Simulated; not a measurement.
Ionisation ladder of rhenium, from Re XLV to Re LXVI. Each ion is in the ground configuration listed by NIST, and IE = E(next ion) - E(this ion). All-electron calculation, Dirac Kohn-Sham, BLYP, spin-unpolarised, spherical densities, finite nucleus; open shells fill j = l - 1/2 first; Fermi nuclear charge, rms radius 5.3698 fm. Program: a radial shooting solver on a logarithmic mesh with Libxc functionals.

| species | configuration | E (hartree) | IE, Delta-SCF (eV) | -e(HOMO) (eV) | HOMO | <r> HOMO (bohr) | IE, NIST (eV) | kind | error (eV) |
|---|---|---|---|---|---|---|---|---|---|
| Re XLV | [Ar] 3d10 4s2 4p1 | -15407.8933 | 2308.2 | 2278.3 | 4p1/2 | 0.382 | 2302 | theory | +6.2 |
| Re XLVI | [Ar] 3d10 4s2 | -15323.0700 | 2465.0 | 2435.7 | 4s1/2 | 0.385 | 2450 | theory | +15.0 |
| Re XLVII | [Ar] 3d10 4s1 | -15232.4821 | 2523.8 | 2494.3 | 4s1/2 | 0.383 | 2514.5 | semi-emp. | +9.3 |
| Re XLVIII | [Ar] 3d10 | -15139.7350 | 4211.8 | 4146.9 | 3d5/2 | 0.175 | 4214 | exp. | -2.2 |
| Re XLIX | [Ar] 3d9 | -14984.9530 | 4342.7 | 4277.0 | 3d5/2 | 0.174 | 4335 | theory | +7.7 |
| Re L | [Ar] 3d8 | -14825.3606 | 4475.1 | 4408.7 | 3d5/2 | 0.172 | 4468 | theory | +7.1 |
| Re LI | [Ar] 3d7 | -14660.9040 | 4608.9 | 4541.8 | 3d5/2 | 0.171 | 4609 | theory | -0.1 |
| Re LII | [Ar] 3d6 | -14491.5304 | 4744.1 | 4676.3 | 3d5/2 | 0.170 | 4745 | theory | -0.9 |
| Re LIII | [Ar] 3d5 | -14317.1874 | 4880.7 | 4812.2 | 3d5/2 | 0.169 | 4877 | theory | +3.7 |
| Re LIV | [Ar] 3d4 | -14137.8238 | 5101.7 | 5030.9 | 3d3/2 | 0.163 | 5099 | theory | +2.7 |
| Re LV | [Ar] 3d3 | -13950.3407 | 5244.1 | 5172.7 | 3d3/2 | 0.162 | 5236 | theory | +8.1 |
| Re LVI | [Ar] 3d2 | -13757.6234 | 5387.9 | 5315.8 | 3d3/2 | 0.161 | 5388 | theory | -0.1 |
| Re LVII | [Ar] 3d1 | -13559.6218 | 5533.0 | 5460.2 | 3d3/2 | 0.160 | 5528 | theory | +5.0 |
| Re LVIII | [Ar] | -13356.2875 | 5929.8 | 5867.1 | 3p3/2 | 0.185 | 5919 | theory | +10.8 |
| Re LIX | [Ne] 3s2 3p5 | -13138.3729 | 6055.5 | 5992.6 | 3p3/2 | 0.184 | 6042 | theory | +13.5 |
| Re LX | [Ne] 3s2 3p4 | -12915.8367 | 6181.7 | 6118.6 | 3p3/2 | 0.183 | 6176 | theory | +5.7 |
| Re LXI | [Ne] 3s2 3p3 | -12688.6625 | 6308.2 | 6244.9 | 3p3/2 | 0.182 | 6300 | theory | +8.2 |
| Re LXII | [Ne] 3s2 3p2 | -12456.8389 | 6832.8 | 6765.0 | 3p1/2 | 0.170 | 6810 | theory | +22.8 |
| Re LXIII | [Ne] 3s2 3p1 | -12205.7379 | 6968.4 | 6900.7 | 3p1/2 | 0.169 | 6952 | theory | +16.4 |
| Re LXIV | [Ne] 3s2 | -11949.6537 | 7258.7 | 7196.5 | 3s1/2 | 0.180 | 7230 | theory | +28.7 |
| Re LXV | [Ne] 3s1 | -11682.9028 | 7380.8 | 7320.4 | 3s1/2 | 0.179 | 7366 | theory | +14.8 |
| Re LXVI | [Ne] | -11411.6625 | 16110.5 | 15940.8 | 2p3/2 | 0.0691 | 16080 | theory | +30.5 |

Reference values: NIST Atomic Spectra Database (exp. = measured, semi-emp. = semi-empirical, theory = theoretical value adopted there). The ionisation energy per charge of the ion left behind rises most, in proportion, at Re LXVI ([Ne]), from 113.55 to 244.10 eV. Spin polarisation and multiplet splitting are left out, so open shells lie too high by an amount that depends on their filling.

Beside tabulated values, note that spin-unpolarised runs miss the spin-polarisation part of the exchange energy of open shells.

Timing: 23 timed runs behind this took 0.05 to 0.11 s of wall time each (median 0.08 s), on one thread (processor not recorded).
